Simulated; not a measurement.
Geometry optimisation, DFT LDA, scalar-relativistic, plane waves, PAW.

The input (input.yaml):

```yaml
crystal:
  lattice:
    - [9.864, 0.0, 0.0]
    - [-4.932, 8.542475, 0.0]
    - [0.0, 0.0, 13.0]
  atoms:
    - { symbol: C, position: [0.0, 0.0, 0.07692308] }
    - { symbol: C, position: [0.16666666, 0.08333333, 0.07692308] }
    - { symbol: C, position: [-1.0e-08, 0.24999999, 0.07692308] }
    - { symbol: C, position: [0.16666666, 0.33333332, 0.07692308] }
    - { symbol: C, position: [-1.0e-08, 0.49999998, 0.07692308] }
    - { symbol: C, position: [0.16666665, 0.5833333, 0.07692308] }
    - { symbol: C, position: [-2.0e-08, 0.74999996, 0.07692308] }
    - { symbol: C, position: [0.16666665, 0.83333329, 0.07692308] }
    - { symbol: C, position: [0.25, 0.0, 0.07692308] }
    - { symbol: C, position: [0.41666666, 0.08333333, 0.07692308] }
    - { symbol: C, position: [0.24999999, 0.24999999, 0.07692308] }
    - { symbol: C, position: [0.41666666, 0.33333332, 0.07692308] }
    - { symbol: C, position: [0.24999999, 0.49999998, 0.07692308] }
    - { symbol: C, position: [0.41666665, 0.5833333, 0.07692308] }
    - { symbol: C, position: [0.24999998, 0.74999996, 0.07692308] }
    - { symbol: C, position: [0.41666665, 0.83333329, 0.07692308] }
    - { symbol: C, position: [0.5, 0.0, 0.07692308] }
    - { symbol: C, position: [0.66666666, 0.08333333, 0.07692308] }
    - { symbol: C, position: [0.49999999, 0.24999999, 0.07692308] }
    - { symbol: C, position: [0.66666666, 0.33333332, 0.07692308] }
    - { symbol: C, position: [0.49999999, 0.49999998, 0.07692308] }
    - { symbol: C, position: [0.66666665, 0.5833333, 0.07692308] }
    - { symbol: C, position: [0.49999998, 0.74999996, 0.07692308] }
    - { symbol: C, position: [0.66666665, 0.83333329, 0.07692308] }
    - { symbol: C, position: [0.75, 0.0, 0.07692308] }
    - { symbol: C, position: [0.91666666, 0.08333333, 0.07692308] }
    - { symbol: C, position: [0.74999999, 0.24999999, 0.07692308] }
    - { symbol: C, position: [0.91666666, 0.33333332, 0.07692308] }
    - { symbol: C, position: [0.74999999, 0.49999998, 0.07692308] }
    - { symbol: C, position: [0.91666665, 0.5833333, 0.07692308] }
    - { symbol: C, position: [0.74999998, 0.74999996, 0.07692308] }
    - { symbol: C, position: [0.91666665, 0.83333329, 0.07692308] }
    - { symbol: Si, position: [0.16666665, 0.83333329, 0.22384615] }
    - { symbol: F, position: [0.27777776, 0.63888886, 0.15230769] }
    - { symbol: F, position: [0.15718585, 0.95728501, 0.31261538] }
basis:
  ecutwfc: 420.0
kpoints:
  mp_grid: { grid: [2, 2, 1] }
hamiltonian:
  xc: lda
  pseudopotentials: { kind: paw, paw: { folder: soft_1 } }
scf:
  occupations: { method: fermi_dirac, width: 0.02 }
  lower_state_search: "off"
relax:
  f_tol: 0.03
  max_steps: 60
  adjacent_minimum: "off"
```

Command:

```bash
$ dft run input.yaml --threads 2 --pin off --max-ram 5120MiB --backend cpu --events-out ev --progress --plain --runs-dir out
```

**Question.** Where does it end, and by what steps?

**Answer.** The forces met the threshold. Limits of this set-up: slab without dipole correction, PAW files made for another functional. After 21 steps the energy has fallen by 12.976 eV; F34 moved furthest, 2.64 Å. The start is strongly strained (largest force component 20 eV/Å), so its close contacts needn't be bonds. Parted: C6–F34, C8–Si33. Joined: Si33–F34.

```
step  energy less start (eV)  largest force component (eV/Å)  accepted
   0                  0.0000                          19.943       yes
   1                 -4.1755                          12.453       yes
   2                 -6.7976                           6.609       yes
   3                 -8.1402                           3.239       yes
   4                 -8.8354                           1.749       yes
   5                 -9.3134                           1.372       yes
   6                 -9.8540                           1.608       yes
   7                -10.5270                           1.608       yes
   8                -11.1535                           1.605       yes
   9                -11.6370                           2.620       yes
  10                -11.9646                           2.273       yes
  11                -12.4386                           1.542       yes
  12                -12.7995                           1.145       yes
  13                -12.9057                           0.231       yes
  14                -12.9340                           0.087       yes
  15                -12.9321                           0.356        no
  16                -12.9439                           0.073       yes
  17                -12.9526                           0.073       yes
  18                -12.9636                           0.054       yes
  19                -12.9735                           0.071       yes
  20                -12.9753                           0.036       yes
  21                -12.9756                           0.022       yes
```

```xyz
35
Lattice="9.8640 0.0000 0.0000 -4.9320 8.5425 0.0000 0.0000 0.0000 13.0000" Properties=species:S:1:pos:R:3
C 0.110 0.027 0.921
C 1.344 0.737 0.923
C -1.122 2.160 0.925
C 0.110 2.872 0.927
C -2.354 4.295 0.921
C -1.122 5.008 0.924
C -3.587 6.432 0.929
C -2.352 7.145 0.917
C 2.577 0.025 0.921
C 3.810 0.737 0.924
C 1.344 2.160 0.928
C 2.577 2.872 0.929
C 0.110 4.296 0.928
C 1.344 5.008 0.930
C -1.122 6.432 0.921
C 0.111 7.143 0.925
C 5.042 0.025 0.925
C 6.275 0.736 0.926
C 3.809 2.160 0.927
C 5.042 2.871 0.927
C 2.577 4.296 0.931
C 3.810 5.008 0.931
C 1.343 6.432 0.928
C 2.576 7.144 0.927
C 7.508 0.025 0.925
C 8.741 0.737 0.924
C 6.276 2.160 0.925
C 7.509 2.872 0.924
C 5.042 4.295 0.927
C 6.277 5.004 0.922
C 3.808 6.432 0.927
C 5.039 7.147 0.922
Si -3.802 6.319 3.738
F -2.300 5.747 3.805
F -3.486 7.895 3.800
```

Whether the end is a true minimum wasn't checked by a vibrational analysis.

Time of the run: 4.4 min on 2 threads of Arm Neoverse V1 (shared host), peak memory 1.7 GiB.
